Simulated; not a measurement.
Total energies of Co(NO)(CO)3 (CoC3NO4) from the program at PBE-D4/def2-TZVP, gas phase (1 Eh = 27.2114 eV = 2625.5 kJ/mol). The reference geometry is relaxed at r2SCAN-D4/def2-SVP.

```xyz
9

Co   -0.106    0.088   -0.090
N    -1.177    0.964   -0.979
O    -1.931    1.576   -1.602
C     1.346   -0.468   -0.979
O     2.267   -0.812   -1.570
C    -0.768   -1.420    0.613
O    -1.217   -2.381    1.052
C     0.580    0.943    1.327
O     1.006    1.511    2.228
```

```tsv
state	geometry	energy (Eh)
charge 0 singlet	reference	-1852.34052
charge 1 doublet	reference	-1851.99982
charge 1 doublet	relaxed at r2SCAN-D4/def2-SVP	-1852.01954
charge 0 triplet	relaxed at r2SCAN-D4/def2-SVP	-1852.28107
free Co atom (quartet)	–	-1382.48419
free N atom (quartet)	–	-54.53214
free O atom (triplet)	–	-75.00967
free C atom (triplet)	–	-37.79597
```

Work out the vertical ionisation energy to the doublet.

E(charge 1 doublet) − E(charge 0 singlet) = -1851.99982 − (-1852.34052) = 0.34070 Eh = 9.27 eV. For comparison, −ε of the highest occupied level is 6.45 eV at this level, 2.82 eV less.

How much does the charge 1 doublet relax, and what is the adiabatic ionisation energy?

Relaxation: -1851.99982 − (-1852.01954) = 0.01972 Eh = 0.54 eV. Adiabatic ionisation energy: 0.32098 Eh = 8.73 eV, without zero-point energy. 

Which of the charge 0 states is lowest, and how far above it are the others?

The singlet. triplet: -1852.28107 − (-1852.34052) = 0.05945 Eh = 156.1 kJ/mol.

What is the binding energy per atom against free atoms?

Atoms: 1 × (-1382.48419) + 1 × (-54.53214) + 4 × (-75.00967) + 3 × (-37.79597) = -1850.44292 Eh. Binding: -1850.44292 − (-1852.34052) = 1.89760 Eh = 51.64 eV, or 5.74 eV for each of 9 atoms (no zero-point energy, no counterpoise term).

Cost: 4 timed runs behind this (PBE-D4/def2-TZVP single point; inputs of 9 atoms) needed 1.9 to 14 s of wall time each, on 4 threads of Intel Xeon 6975P-C. Launch command: `dft run in.yaml --threads 4 --pin off --events-out ev --progress --plain --max-ram 8704MiB`. The hosts were shared, and the program was a development build.
